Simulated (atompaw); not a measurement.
**Pseudopotential generation for cerium: PAW (atompaw), PBEsol, scalar-relativistic.**

atompaw 4.2.0.5 was run on this input:

```
Ce 58
GGA-PBESOL scalarrelativistic loggrid 2001 logderivrange -6 5 276
6 6 5 4 0 0
6 0 0
6 1 0
5 2 1
4 3 1
0 0 0
c
c
c
c
v
v
c
c
c
v
v
c
c
v
c
2
2.85 2.75 2.10 2.85
n
n
y
-0.4
n
custom polynom2 7 10 vanderbiltortho sinc
3 0 troulliermartins
2.45
2.85
2.85
2.65
2.85
2.85
PWSCFOUT
UPFDX 0.0125d0 UPFXMIN -7.d0 UPFZMESH 58.d0
END
```

Command:

```bash
atompaw < Ce.input > Ce.log
```

Resulting log (summary file):

```
Completed calculations for Ce (AE)

 Exchange-correlation type: GGA, Perdew-Burke-Ernzerhof modified (PBEsol)

 Radial integration grid is logarithmic
 r0 =   1.1590330E-04 h =   6.7223912E-03   n =      2001 rmax =   8.0000000E+01

 Scalar relativistic calculation

 AEatom converged in  29 iterations
   nz     =  58.00
   delta  =       6.987584066262E-17

 All Electron Orbital energies:
  n  l      occupancy      energy
  1  0      2.0000000E+00 -2.9594845E+03
  2  0      2.0000000E+00 -4.7467460E+02
  3  0      2.0000000E+00 -1.0294069E+02
  4  0      2.0000000E+00 -2.1569128E+01
  5  0      2.0000000E+00 -3.9250371E+00
  6  0      0.0000000E+00 -1.0013422E+00
  2  1      6.0000000E+00 -4.2527146E+02
  3  1      6.0000000E+00 -8.7231090E+01
  4  1      6.0000000E+00 -1.6439927E+01
  5  1      6.0000000E+00 -2.6416604E+00
  6  1      0.0000000E+00 -7.2856320E-01
  3  2      1.0000000E+01 -6.4904033E+01
  4  2      1.0000000E+01 -9.0590780E+00
  5  2      1.0000000E+00 -1.0890720E+00
  4  3      1.0000000E+00 -1.3391230E+00

 Total energy
   Total                    :   -17712.93603529754910

 ---
 Completed calculations for Ce (SC)

 Exchange-correlation type: GGA, Perdew-Burke-Ernzerhof modified (PBEsol)

 Radial integration grid is logarithmic
 r0 =   1.1590330E-04 h =   6.7223912E-03   n =      2001 rmax =   8.0000000E+01

 Scalar relativistic calculation

 SCatom converged in   3 iterations
   nz     =  58.00
   delta  =       8.136745827654E-17

 Valence Electron Orbital energies:
  n  l      occupancy      energy
   5  0      2.0000000E+00 -3.9250371E+00
   6  0      0.0000000E+00 -1.0013422E+00
   5  1      6.0000000E+00 -2.6416604E+00
   6  1      0.0000000E+00 -7.2856320E-01
   5  2      1.0000000E+00 -1.0890720E+00

 Total energy
   Total                    :   -17712.93603530221299
   Valence                  :     -463.34296418357070

 PAW parameters:
       lmax =            2
         rc =    2.8510330002164754
        irc =         1505
   rc_shape =    2.7567929764181640
    rc_vloc =    2.1067772687205513
    rc_core =    2.8510330002164754
   Vloc: Norm-conserving Troullier-Martins with l= 3;e=   0.0000E+00
   Projector type: improved polynomial pseudization + Vanderbilt ortho.
   Sinc^2 compensation charge shape zeroed at   2.7568E+00

 Number of basis functions     6
 No.   n  nodes  l      Energy         Cp coeff         Occ
  1    5    4    0   -0.3925037E+01  0.1046826E+01  0.2000000E+01
  2    6    5    0   -0.1001342E+01 -0.1232639E+01  0.0000000E+00
  3    5    3    1   -0.2641660E+01 -0.1797222E+02  0.6000000E+01
  4    6    4    1   -0.7285632E+00  0.4883981E+03  0.0000000E+00
  5    5    2    2   -0.1089072E+01  0.6948543E+02  0.1000000E+01
  6  999    3    2   -0.4000000E+00  0.1908364E+01  0.0000000E+00

 Eigenvalues of overlap operator (in the basis of projectors):
    1        1.46365542E-01
    2        8.27632338E-01
    3        5.78752586E+00
    4        2.45872524E+04
    5        6.73382511E+05
    6        2.30275066E+08

 Orbital leakage outside PAW augmentation regions
   orb  is_core?  %out_of_sphere
   1 0    T           0.00
   2 0    T           0.00
   3 0    T           0.00
   4 0    T           0.00
   5 0    F           1.36
   6 0    F          78.02
   2 1    T           0.00
   3 1    T          -0.00
   4 1    T           0.00
   5 1    F           4.88
   6 1    F          89.84
   3 2    T          -0.00
   4 2    T           0.00
   5 2    F          31.79
   4 3    T           1.63

 Summary of PAW energies
   Total valence energy     :   -463.34300398635224
   Smooth energy            :     12.70660716043776
   One center               :   -476.04961114679003
   Smooth kinetic           :      4.84246190523266
   Vloc energy              :      3.53161319030620
   Smooth exch-corr         :     -2.42205030982749
   One-center xc            :   -408.62827615990460
```

Note: ghost states, extra bound levels that the all-electron valence spectrum of the same l lacks: p at -279.6 eV, s at -275.1 eV, d at -185.7 eV, p at -5.8 eV. A true bound ghost makes a file unfit for plane-wave use.

The run took about 8.8 s on one core of a shared server CPU.
